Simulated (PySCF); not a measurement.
Assigning NMR signals

Bonds (- single, = double, # triple, : aromatic): C1-O2, O2-B3, B3-O4, O4-C5, B3-Si6, Si6-N7, Si6-Si8. C1 carries H9, H10, H11; C5 carries H12, H13, H14; Si6 carries H15; N7 carries H16, H17; Si8 carries H18, H19, H20. Stereochemistry as in COB(OC)[Si@H](N)[SiH3].

Rapidly exchanging positions averaged, relativity neglected, in vacuum, one conformer. PBE0-D3(BJ)/def2-SVP geometry; shieldings: GIAO PBE0/pcSseg-1; PySCF 2.14.

Referencing at the same level of theory: TMS for ¹H.

Assign these signals to the numbered atoms. ¹H NMR (300 MHz, computed): δ 5.22 (q, 1H), 3.66 (s, 6H), 3.37 (d, 3H), -0.26 (br s, 2H).

## Answers


| δ (ppm) | atoms | environment | reason |
| --- | --- | --- | --- |
| 5.22 | H15 | hydrogen on a silicon bonded to B, N, Si | – |
| 3.66 | H9/H10/H11/H12/H13/H14 | hydrogen on a methyl carbon bonded to O | its carbon carries O, hence the downfield position |
| 3.37 | H18/H19/H20 | hydrogen on a silicon bonded to Si | – |
| -0.26 | H16/H17 | hydrogen on a nitrogen bonded to Si | labile proton, position sensitive to the medium |

The OH or NH signal is concentration- and solvent-dependent in practice; the value given is the gas-phase one. No couplings were computed; multiplicities are counted from neighbouring protons, with m where these are inequivalent, close in shift, in a saturated or five-membered ring or joined by F or P, and br s for small geminal =CH2 splittings.

Cost: the PBE0/pcSseg-1 NMR shielding run behind this (20 atoms in its input) took 30 s of wall time on one thread of Arm Neoverse V2, with a peak memory of 1 GiB. The host was shared with other jobs.
